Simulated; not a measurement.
HOS, SMILES `[O+]S` (charge 1, multiplicity 3).

Cartesian coordinates (Å):
SMILES: [O+]S
```xyz
3

O      1.1351    -0.2598     0.0000
S     -0.0968     0.6415     0.0000
H     -1.0383    -0.3817     0.0000
```
Charge +1, spin multiplicity 3.

Problem. Give the CASSCF energy and the corrected energy for frozen-core fic-MRCISD+Q@CASSCF(2e,2o)/cc-pVTZ // B3LYP-D3(BJ)/def2-TZVP run with an electronic-structure code.

Solution. 
```yaml
CASSCF energy: -472.6021 Ha
corrected_energy: -472.9929 Ha
weight_of_the_reference: 0.895
```
